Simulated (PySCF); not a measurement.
SSi, triplet, geometry from GFN2-xTB (the spin is typed, not shown lowest); R2SCAN/cc-pVTZ in PySCF.

Starting point, a job that works:

PySCF was given this input:
```python
from pyscf import gto, scf, dft

mol = gto.Mole()
mol.atom = '''
    Si   -0.00000000   -0.00000000   -1.11967259
    S     0.00000000    0.00000000    0.97971351
'''
mol.basis = 'cc-pvtz'
mol.spin = 2
mol.verbose = 4
mol.build()

mf = dft.UKS(mol)
mf.xc = 'r2scan'
mf.kernel()
```

It converges to -687.55623 Eh.

Edit:
```diff
-    S     0.00000000    0.00000000    0.97971351
+S     0,00000000    0.00000000    0.97971351
 '''
```

Task: Predict the outcome of the edited job.

Result: A coordinate of atom 2 has a decimal comma. The run ends without an error, but with the wrong result: -685.96787 Eh against -687.55623 Eh for the correct input (996.7 kcal/mol). Signs: nuclear repulsion 105.87 Eh in place of 56.46 Eh; <S^2> 2.00 in place of 2.02.

Edit:
```diff
-    S     0.00000000    0.00000000    0.97971351
+S     0.00000000    0.00000000
 '''
```

Task: What does the program do after this edit?

Result: The z coordinate of atom 2 was lost. The program stops before any SCF cycle: `ValueError: Coordinates error in S     0.00000000    0.00000000`.

Edit:
```diff
 mf.xc = 'r2scan'
+mf.max_cycles = 200
+mf.conv_tol = 1e-2
 mf.kernel()
```

Task: What happens when this is run?

Result: mf.max_cycles is no attribute (max_cycle is), and conv_tol is loose. The run ends without an error, but with the wrong result: -687.55601 Eh against -687.55623 Eh for the correct input (0.138 kcal/mol).

Edit:
```diff
 mol.basis = 'cc-pvtz'
-mol.spin = 2
+mol.spin = 4
 mol.build()
```

Task: What does the program do after this edit?

Result: The spin was typed as 4, another state of the same parity. The run ends without an error, but with the wrong result: -687.46683 Eh against -687.55623 Eh for the correct input (56.10 kcal/mol). Signs: electrons (alpha, beta) 17, 13 in place of 16, 14; <S^2> 6.01 in place of 2.02.
